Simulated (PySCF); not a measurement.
Constitutional and geometric isomers with formula H6OSi3. All species are isolated molecules in the gas phase. One relaxed conformer stands for each flexible species; it need not be the lowest. Strings in code marks are SMILES.

The LUMO from two functionals at the same geometries (r2SCAN-D4/def2-TZVP), both in PySCF: PBE-D3(BJ)/def2-TZVP and r2SCAN-D4/def2-TZVP. 

```json
[
 {"species": "`O1[SiH2][SiH2][SiH2]1`", "PBE-D3(BJ)/def2-TZVP (eV)": "-1.69", "r2SCAN-D4/def2-TZVP (eV)": "-1.39"},
 {"species": "`[SiH2]=[SiH]O[SiH3]` (Si–Si–O–Si torsion 24°)", "PBE-D3(BJ)/def2-TZVP (eV)": "-2.78", "r2SCAN-D4/def2-TZVP (eV)": "-2.70"},
 {"species": "`[SiH2]1O[Si@H]1[SiH3]`", "PBE-D3(BJ)/def2-TZVP (eV)": "-2.01", "r2SCAN-D4/def2-TZVP (eV)": "-1.81"},
 {"species": "`[SiH3][Si](O)=[SiH2]` (H–O–Si–Si torsion 29°)", "PBE-D3(BJ)/def2-TZVP (eV)": "-2.74", "r2SCAN-D4/def2-TZVP (eV)": "-2.69"},
 {"species": "`O/[SiH]=[SiH]/[SiH3]` (H–O–Si–Si torsion 22°)", "PBE-D3(BJ)/def2-TZVP (eV)": "-2.76", "r2SCAN-D4/def2-TZVP (eV)": "-2.67"},
 {"species": "`[SiH](/O)=[SiH]/[SiH3]` (H–O–Si–Si torsion 156°)", "PBE-D3(BJ)/def2-TZVP (eV)": "-2.74", "r2SCAN-D4/def2-TZVP (eV)": "-2.66"}
]
```

Over these rows, drawn at random from the members with no instability flagged (it was tested for open shells, ions and some series alone), PBE minus r2SCAN-D4: mean -0.13 eV, from -0.30 eV to -0.06 eV.
